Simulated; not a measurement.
Nudged elastic band run: BFH$_{6}$NOP

Input:

```yaml
crystal:
  periodic: [false, false, false]
  atoms:
    - { symbol: B, position_ang: [0.017437, -0.605342, -0.37727] }
    - { symbol: F, position_ang: [0.085802, -1.10242, 0.889187] }
    - { symbol: O, position_ang: [1.121504, -0.648319, -1.182983] }
    - { symbol: H, position_ang: [1.880676, -1.030583, -0.724203] }
    - { symbol: "N", position_ang: [-1.187529, -0.045935, -0.827005] }
    - { symbol: H, position_ang: [-2.029564, -0.04974, -0.268942] }
    - { symbol: H, position_ang: [-1.289172, 0.338917, -1.7559] }
    - { symbol: P, position_ang: [-0.456703, 2.662247, 1.093457] }
    - { symbol: H, position_ang: [-1.871021, 2.431344, 1.18843] }
    - { symbol: H, position_ang: [-0.425501, 3.441103, 2.301771] }
    - { symbol: H, position_ang: [-0.129828, 1.442228, 1.772861] }
basis:
  gaussian: { orbitals: cc-pVDZ }
hamiltonian:
  xc: b3lyp
  dispersion: d4
neb:
  order_check: false
  images: 9
  f_tol: 0.05
  max_iterations: 60
  final_atoms:
    - { symbol: B, position_ang: [-0.10680373, 0.68052883, -0.41325475] }
    - { symbol: F, position_ang: [-0.45476236, -0.37040946, 2.28791859] }
    - { symbol: O, position_ang: [1.19142979, 0.23742938, -0.42598478] }
    - { symbol: H, position_ang: [1.30523094, -0.62213683, -0.85582762] }
    - { symbol: "N", position_ang: [-1.18100671, 0.02874816, -1.03990234] }
    - { symbol: H, position_ang: [-1.09804112, -0.87510837, -1.49203944] }
    - { symbol: H, position_ang: [-2.13695952, 0.3494888, -0.96452063] }
    - { symbol: P, position_ang: [-0.35777466, 2.45617928, 0.38944671] }
    - { symbol: H, position_ang: [-1.59887568, 2.19545884, 1.05947473] }
    - { symbol: H, position_ang: [0.45103555, 2.24727566, 1.55690492] }
    - { symbol: H, position_ang: [-0.29737149, 0.50604571, 2.00718762] }
  initial_path:
    images:
      - { positions_ang: [[0.017437, -0.605342, -0.37727], [0.085802, -1.10242, 0.889187], [1.121504, -0.648319, -1.182983], [1.880676, -1.030583, -0.724203], [-1.187529, -0.045935, -0.827005], [-2.029564, -0.04974, -0.268942], [-1.289172, 0.338917, -1.7559], [-0.456703, 2.662247, 1.093457], [-1.871021, 2.431344, 1.18843], [-0.425501, 3.441103, 2.301771], [-0.129828, 1.442228, 1.772861]] }
      - { positions_ang: [[0.01432663, -0.4837418, -0.302756], [0.074613, -0.88038757, 1.04436119], [1.13939584, -0.51653421, -1.09240258], [1.80774695, -1.01231678, -0.75680685], [-1.22065541, -0.03890669, -0.81301833], [-2.02635214, -0.20626997, -0.34413242], [-1.35524443, 0.43145417, -1.68147472], [-0.42137827, 2.54608065, 1.01290484], [-1.81844822, 2.4448304, 1.03289001], [-0.35010513, 3.18260399, 2.25942], [-0.12779781, 1.36668781, 1.75041786]] }
      - { positions_ang: [[0.01121627, -0.3621416, -0.22824201], [0.06342399, -0.65835514, 1.19953539], [1.15728768, -0.38474942, -1.00182216], [1.73481789, -0.99405057, -0.7894107], [-1.25378182, -0.03187838, -0.79903166], [-2.02314028, -0.36279993, -0.41932285], [-1.42131687, 0.52399134, -1.60704944], [-0.38605354, 2.42991431, 0.93235268], [-1.76587544, 2.45831681, 0.87735001], [-0.27470926, 2.92410498, 2.21706899], [-0.12576761, 1.29114761, 1.72797472]] }
      - { positions_ang: [[0.0081059, -0.24054141, -0.15372801], [0.05223499, -0.43632271, 1.35470958], [1.17517951, -0.25296464, -0.91124173], [1.66188884, -0.97578435, -0.82201454], [-1.28690824, -0.02485007, -0.78504498], [-2.01992843, -0.5193299, -0.49451327], [-1.4873893, 0.61652851, -1.53262416], [-0.35072881, 2.31374796, 0.85180053], [-1.71330266, 2.47180321, 0.72181002], [-0.19931339, 2.66560597, 2.17471799], [-0.12373742, 1.21560742, 1.70553159]] }
      - { positions_ang: [[0.00499553, -0.11894121, -0.07921402], [0.04104599, -0.21429028, 1.50988377], [1.19307135, -0.12117985, -0.82066131], [1.58895979, -0.95751813, -0.85461839], [-1.32003465, -0.01782176, -0.77105831], [-2.01671657, -0.67585986, -0.56970369], [-1.55346174, 0.70906568, -1.45819888], [-0.31540409, 2.19758161, 0.77124837], [-1.66072988, 2.48528962, 0.56627003], [-0.12391752, 2.40710696, 2.13236698], [-0.12170722, 1.14006723, 1.68308845]] }
      - { positions_ang: [[0.00188517, 0.00265899, -0.00470002], [0.02985698, 0.00774215, 1.66505797], [1.21096319, 0.01060494, -0.73008089], [1.51603074, -0.93925192, -0.88722224], [-1.35316106, -0.01079346, -0.75707164], [-2.01350471, -0.83238983, -0.64489411], [-1.61953417, 0.80160285, -1.38377359], [-0.28007936, 2.08141527, 0.69069621], [-1.6081571, 2.49877602, 0.41073003], [-0.04852165, 2.14860795, 2.09001598], [-0.11967703, 1.06452703, 1.66064531]] }
      - { positions_ang: [[-0.01985261, 0.13823296, -0.08641097], [-0.06706689, -0.06788817, 1.78963009], [1.20705651, 0.05596983, -0.66926167], [1.47387078, -0.8758289, -0.88094332], [-1.31873019, -0.00288513, -0.81363778], [-1.83041199, -0.84093353, -0.81432318], [-1.72301924, 0.71118004, -1.299923], [-0.29561842, 2.15636807, 0.63044631], [-1.60630081, 2.43811259, 0.54047897], [0.05138979, 2.16834149, 1.98339377], [-0.15521592, 0.95283077, 1.72995377]] }
      - { positions_ang: [[-0.04159039, 0.27380693, -0.16812191], [-0.16399076, -0.14351849, 1.91420221], [1.20314983, 0.10133471, -0.60844245], [1.43171082, -0.81240588, -0.87466439], [-1.28429932, 0.00502319, -0.87020392], [-1.64731927, -0.84947724, -0.98375224], [-1.82650431, 0.62075723, -1.21607241], [-0.31115748, 2.23132087, 0.57019641], [-1.60444453, 2.37744915, 0.67022791], [0.15130123, 2.18807503, 1.87677155], [-0.19075481, 0.8411345, 1.79926223]] }
      - { positions_ang: [[-0.06332817, 0.40938089, -0.24983286], [-0.26091462, -0.21914882, 2.03877434], [1.19924315, 0.1466996, -0.54762323], [1.38955086, -0.74898287, -0.86838547], [-1.24986845, 0.01293152, -0.92677006], [-1.46422656, -0.85802095, -1.15318131], [-1.92998938, 0.53033442, -1.13222182], [-0.32669654, 2.30627367, 0.50994651], [-1.60258825, 2.31678571, 0.79997685], [0.25121267, 2.20780858, 1.77014934], [-0.22629371, 0.72943824, 1.86857069]] }
      - { positions_ang: [[-0.08506595, 0.54495486, -0.3315438], [-0.35783849, -0.29477914, 2.16334646], [1.19533647, 0.19206449, -0.486804], [1.3473909, -0.68555985, -0.86210655], [-1.21543758, 0.02083984, -0.9833362], [-1.28113384, -0.86656466, -1.32261037], [-2.03347445, 0.43991161, -1.04837122], [-0.3422356, 2.38122648, 0.44969661], [-1.60073196, 2.25612227, 0.92972579], [0.35112411, 2.22754212, 1.66352713], [-0.2618326, 0.61774197, 1.93787916]] }
      - { positions_ang: [[-0.10680373, 0.68052883, -0.41325475], [-0.45476236, -0.37040946, 2.28791859], [1.19142979, 0.23742938, -0.42598478], [1.30523094, -0.62213683, -0.85582762], [-1.18100671, 0.02874816, -1.03990234], [-1.09804112, -0.87510837, -1.49203944], [-2.13695952, 0.3494888, -0.96452063], [-0.35777466, 2.45617928, 0.38944671], [-1.59887568, 2.19545884, 1.05947473], [0.45103555, 2.24727566, 1.55690492], [-0.29737149, 0.50604571, 2.00718762]] }
```

Run as:

```bash
$ dft run input.yaml --threads 2 --pin off --max-ram 3072MiB --backend cpu --events-out ev --progress --plain --runs-dir out
```

Output, in part (warnings, iteration lines, the closing report on the highest movable image, with atoms numbered from 0):

```
NEB end point (image 0): max|allowed force component| = 2.905e-2 eV/Å (the criterion of neb.relax_end_points is 1.000e-2)
NEB end point (image 10): max|allowed force component| = 1.193e-2 eV/Å (the criterion of neb.relax_end_points is 1.000e-2)
NEB iter   1: max|band force component| = 8.094e0 eV/Å  barrier→ = 6.8155 eV  barrier← = 5.2936 eV  Δτ_max = 0.2000 Å  (294 SCF iters)
NEB iter   2: max|band force component| = 2.705e0 eV/Å  barrier→ = 4.0444 eV  barrier← = 2.5226 eV  Δτ_max = 0.2000 Å  (297 SCF iters)
NEB iter   3: max|band force component| = 1.542e0 eV/Å  barrier→ = 3.2897 eV  barrier← = 1.7679 eV  Δτ_max = 0.1978 Å  (288 SCF iters)
NEB iter   4: max|band force component| = 1.236e0 eV/Å  barrier→ = 2.8705 eV  barrier← = 1.3487 eV  Δτ_max = 0.1987 Å  (263 SCF iters)
NEB iter   5: max|band force component| = 7.190e-1 eV/Å  barrier→ = 2.7980 eV  barrier← = 1.2762 eV  Δτ_max = 0.1971 Å  (261 SCF iters)
NEB iter   6: max|band force component| = 7.031e-1 eV/Å  barrier→ = 2.7419 eV  barrier← = 1.2201 eV  Δτ_max = 0.2000 Å  (257 SCF iters)
NEB iter   7: max|band force component| = 7.585e-1 eV/Å  barrier→ = 2.6130 eV  barrier← = 1.0911 eV  Δτ_max = 0.1003 Å  (260 SCF iters)
NEB iter   8: max|band force component| = 9.721e-1 eV/Å  barrier→ = 2.4497 eV  barrier← = 0.9279 eV  Δτ_max = 0.0500 Å  (262 SCF iters)
NEB iter   9: max|band force component| = 5.619e-1 eV/Å  barrier→ = 2.2981 eV  barrier← = 0.7763 eV  Δτ_max = 0.0502 Å  (268 SCF iters)
NEB iter  10: max|band force component| = 5.096e-1 eV/Å  barrier→ = 2.2728 eV  barrier← = 0.7509 eV  CI = image 6  Δτ_max = 0.1003 Å  (269 SCF iters)
NEB iter  11: max|band force component| = 6.064e-1 eV/Å  barrier→ = 2.4275 eV  barrier← = 0.9057 eV  CI = image 6  Δτ_max = 0.0505 Å  (262 SCF iters)
NEB iter  12: max|band force component| = 6.261e-1 eV/Å  barrier→ = 2.4517 eV  barrier← = 0.9299 eV  CI = image 6  Δτ_max = 0.0502 Å  (269 SCF iters)
NEB iter  13: max|band force component| = 7.031e-1 eV/Å  barrier→ = 2.4805 eV  barrier← = 0.9587 eV  CI = image 6  Δτ_max = 0.1000 Å  (267 SCF iters)
NEB iter  14: max|band force component| = 6.420e-1 eV/Å  barrier→ = 2.5422 eV  barrier← = 1.0204 eV  CI = image 6  Δτ_max = 0.1015 Å  (264 SCF iters)
NEB iter  15: max|band force component| = 7.330e-1 eV/Å  barrier→ = 2.6478 eV  barrier← = 1.1260 eV  CI = image 6  Δτ_max = 0.0501 Å  (261 SCF iters)
NEB iter  16: max|band force component| = 5.097e-1 eV/Å  barrier→ = 2.7381 eV  barrier← = 1.2163 eV  CI = image 6  Δτ_max = 0.0502 Å  (259 SCF iters)
NEB iter  17: max|band force component| = 4.241e-1 eV/Å  barrier→ = 2.7457 eV  barrier← = 1.2239 eV  CI = image 6  Δτ_max = 0.0500 Å  (266 SCF iters)
NEB iter  18: max|band force component| = 5.494e-1 eV/Å  barrier→ = 2.7385 eV  barrier← = 1.2167 eV  CI = image 6  Δτ_max = 0.0250 Å  (265 SCF iters)
NEB iter  19: max|band force component| = 3.233e-1 eV/Å  barrier→ = 2.7343 eV  barrier← = 1.2125 eV  CI = image 6  Δτ_max = 0.0251 Å  (265 SCF iters)
NEB iter  20: max|band force component| = 3.072e-1 eV/Å  barrier→ = 2.7301 eV  barrier← = 1.2083 eV  CI = image 6  Δτ_max = 0.0501 Å  (264 SCF iters)
NEB iter  21: max|band force component| = 2.999e-1 eV/Å  barrier→ = 2.7225 eV  barrier← = 1.2007 eV  CI = image 6  Δτ_max = 0.0997 Å  (270 SCF iters)
NEB iter  22: max|band force component| = 2.847e-1 eV/Å  barrier→ = 2.7133 eV  barrier← = 1.1915 eV  CI = image 6  Δτ_max = 0.1010 Å  (260 SCF iters)
NEB iter  23: max|band force component| = 6.797e-1 eV/Å  barrier→ = 2.7124 eV  barrier← = 1.1906 eV  CI = image 6  Δτ_max = 0.0502 Å  (261 SCF iters)
NEB iter  24: max|band force component| = 2.696e-1 eV/Å  barrier→ = 2.7118 eV  barrier← = 1.1900 eV  CI = image 6  Δτ_max = 0.1012 Å  (269 SCF iters)
NEB iter  25: max|band force component| = 2.123e-1 eV/Å  barrier→ = 2.7115 eV  barrier← = 1.1897 eV  CI = image 6  Δτ_max = 0.1999 Å  (249 SCF iters)
NEB iter  26: max|band force component| = 3.329e-1 eV/Å  barrier→ = 2.7113 eV  barrier← = 1.1895 eV  CI = image 6  Δτ_max = 0.1004 Å  (258 SCF iters)
NEB iter  27: max|band force component| = 3.414e-1 eV/Å  barrier→ = 2.7111 eV  barrier← = 1.1893 eV  CI = image 6  Δτ_max = 0.0508 Å  (257 SCF iters)
NEB iter  28: max|band force component| = 2.701e-1 eV/Å  barrier→ = 2.7111 eV  barrier← = 1.1893 eV  CI = image 6  Δτ_max = 0.0500 Å  (256 SCF iters)
NEB iter  29: max|band force component| = 3.472e-1 eV/Å  barrier→ = 2.7111 eV  barrier← = 1.1893 eV  CI = image 6  Δτ_max = 0.0258 Å  (251 SCF iters)
NEB iter  30: max|band force component| = 1.428e-1 eV/Å  barrier→ = 2.7111 eV  barrier← = 1.1893 eV  CI = image 6  Δτ_max = 0.0504 Å  (246 SCF iters)
NEB iter  31: max|band force component| = 2.063e-1 eV/Å  barrier→ = 2.7111 eV  barrier← = 1.1893 eV  CI = image 6  Δτ_max = 0.0252 Å  (256 SCF iters)
NEB iter  32: max|band force component| = 1.665e-1 eV/Å  barrier→ = 2.7111 eV  barrier← = 1.1893 eV  CI = image 6  Δτ_max = 0.0250 Å  (254 SCF iters)
NEB iter  33: max|band force component| = 1.161e-1 eV/Å  barrier→ = 2.7111 eV  barrier← = 1.1893 eV  CI = image 6  Δτ_max = 0.0251 Å  (261 SCF iters)
NEB iter  34: max|band force component| = 1.244e-1 eV/Å  barrier→ = 2.7111 eV  barrier← = 1.1893 eV  CI = image 6  Δτ_max = 0.0501 Å  (236 SCF iters)
NEB iter  35: max|band force component| = 1.112e-1 eV/Å  barrier→ = 2.7111 eV  barrier← = 1.1893 eV  CI = image 6  Δτ_max = 0.0502 Å  (257 SCF iters)
NEB iter  36: max|band force component| = 1.358e-1 eV/Å  barrier→ = 2.7111 eV  barrier← = 1.1893 eV  CI = image 6  Δτ_max = 0.0503 Å  (245 SCF iters)
NEB iter  37: max|band force component| = 1.179e-1 eV/Å  barrier→ = 2.7111 eV  barrier← = 1.1893 eV  CI = image 6  Δτ_max = 0.0506 Å  (257 SCF iters)
NEB iter  38: max|band force component| = 1.047e-1 eV/Å  barrier→ = 2.7111 eV  barrier← = 1.1893 eV  CI = image 6  Δτ_max = 0.0503 Å  (250 SCF iters)
NEB iter  39: max|band force component| = 8.885e-2 eV/Å  barrier→ = 2.7111 eV  barrier← = 1.1893 eV  CI = image 6  Δτ_max = 0.0501 Å  (256 SCF iters)
NEB iter  40: max|band force component| = 9.477e-2 eV/Å  barrier→ = 2.7111 eV  barrier← = 1.1893 eV  CI = image 6  Δτ_max = 0.0501 Å  (254 SCF iters)
NEB iter  41: max|band force component| = 7.954e-2 eV/Å  barrier→ = 2.7111 eV  barrier← = 1.1893 eV  CI = image 6  Δτ_max = 0.0500 Å  (255 SCF iters)
NEB iter  42: max|band force component| = 6.263e-2 eV/Å  barrier→ = 2.7111 eV  barrier← = 1.1893 eV  CI = image 6  Δτ_max = 0.0501 Å  (253 SCF iters)
NEB iter  43: max|band force component| = 5.579e-2 eV/Å  barrier→ = 2.7111 eV  barrier← = 1.1893 eV  CI = image 6  Δτ_max = 0.0501 Å  (255 SCF iters)
NEB iter  44: max|band force component| = 6.628e-2 eV/Å  barrier→ = 2.7111 eV  barrier← = 1.1893 eV  CI = image 6  Δτ_max = 0.0250 Å  (255 SCF iters)
NEB iter  45: max|band force component| = 6.272e-2 eV/Å  barrier→ = 2.7111 eV  barrier← = 1.1893 eV  CI = image 6  Δτ_max = 0.0250 Å  (237 SCF iters)
NEB iter  46: max|band force component| = 5.712e-2 eV/Å  barrier→ = 2.7111 eV  barrier← = 1.1893 eV  CI = image 6  Δτ_max = 0.0250 Å  (245 SCF iters)
NEB iter  47: max|band force component| = 5.292e-2 eV/Å  barrier→ = 2.7111 eV  barrier← = 1.1893 eV  CI = image 6  Δτ_max = 0.0504 Å  (227 SCF iters)
NEB iter  48: max|band force component| = 5.727e-2 eV/Å  barrier→ = 2.7111 eV  barrier← = 1.1893 eV  CI = image 6  Δτ_max = 0.0504 Å  (254 SCF iters)
NEB iter  49: max|band force component| = 5.649e-2 eV/Å  barrier→ = 2.7111 eV  barrier← = 1.1893 eV  CI = image 6  Δτ_max = 0.0501 Å  (255 SCF iters)
NEB iter  50: max|band force component| = 7.254e-2 eV/Å  barrier→ = 2.7111 eV  barrier← = 1.1893 eV  CI = image 6  Δτ_max = 0.0251 Å  (254 SCF iters)
NEB iter  51: max|band force component| = 5.319e-2 eV/Å  barrier→ = 2.7111 eV  barrier← = 1.1893 eV  CI = image 6  Δτ_max = 0.0250 Å  (237 SCF iters)
NEB iter  52: max|band force component| = 4.767e-2 eV/Å  barrier→ = 2.7111 eV  barrier← = 1.1893 eV  CI = image 6  Δτ_max = 0.0000 Å  (498 SCF iters)
Total energy: -16319.25615073 eV, -599.7216019502 hartree
Atom 0 at    -0.122264     0.243149    -0.069328 Å, force     0.000019     0.000001    -0.000002 eV/Å
Atom 1 at    -0.358554    -0.419717     1.468110 Å, force    -0.000001     0.000004     0.000000 eV/Å
Atom 2 at     1.204829     0.186888    -0.425188 Å, force    -0.000009    -0.000000     0.000013 eV/Å
Atom 3 at     1.392010    -0.630345    -0.910189 Å, force     0.000000     0.000003    -0.000004 eV/Å
Atom 4 at    -1.195400    -0.272164    -0.868706 Å, force    -0.000010    -0.000013    -0.000012 eV/Å
Atom 5 at    -2.127883    -0.298012    -0.468736 Å, force     0.000002     0.000001     0.000005 eV/Å
Atom 6 at    -1.230949     0.046242    -1.833157 Å, force    -0.000002     0.000008     0.000001 eV/Å
Atom 7 at    -0.371796     2.302769     0.625280 Å, force    -0.000001     0.000000     0.000001 eV/Å
Atom 8 at    -1.600257     2.357130     1.360626 Å, force     0.000001     0.000000    -0.000001 eV/Å
Atom 9 at     0.486865     2.586761     1.736808 Å, force     0.000002    -0.000000    -0.000003 eV/Å
Atom 10 at    -0.360500     0.730799     1.493882 Å, force    -0.000001    -0.000003     0.000004 eV/Å
Dipole moment:    -0.260949    -0.105301    -0.228126 e Å
```

The forces met the threshold. The profile has 3 maxima (images 1, 6, 8) with wells between them (images 2, 7): this band takes more than one step, which may be the mechanism or a detour left from its start path. Neighbouring images differ by up to 2.6 eV, so the band resolves the path poorly. A vibrational analysis at the climbing image gives one clearly imaginary mode, 1015i cm⁻¹: a first-order saddle point. The orbitals stay closed-shell, which can raise the energy where a bond breaks towards radicals; this wasn't checked here.

Final band (atoms are numbered from 1 in the order of the input):

| image | path coordinate (Å) | energy (kJ/mol) | B1–F2 (Å) | P8–H11 (Å) | B1–P8 (Å) |
| --- | --- | --- | --- | --- | --- |
| 0 | 0.00 | 0.0 | 1.36 | 1.43 | 3.61 |
| 1 | 1.71 | 3.0 | 1.36 | 1.43 | 3.50 |
| 2 | 3.42 | 1.8 | 1.36 | 1.43 | 3.50 |
| 3 | 5.13 | 5.6 | 1.35 | 1.43 | 3.52 |
| 4 | 6.83 | 7.4 | 1.35 | 1.43 | 3.41 |
| 5 | 8.53 | 8.5 | 1.37 | 1.43 | 3.16 |
| 6 | 10.23 | 261.6 | 1.69 | 1.80 | 2.19 |
| 7 | 12.31 | 149.3 | 3.20 | 2.55 | 1.96 |
| 8 | 14.38 | 157.8 | 3.34 | 2.68 | 1.96 |
| 9 | 16.46 | 156.9 | 3.32 | 2.75 | 1.97 |
| 10 | 18.54 | 146.8 | 2.92 | 2.53 | 1.96 |

Time of the run: 12 min on 2 threads of Intel(R) Xeon(R) 6975P-C (Granite Rapids) (shared host), peak memory 0.26 GiB.
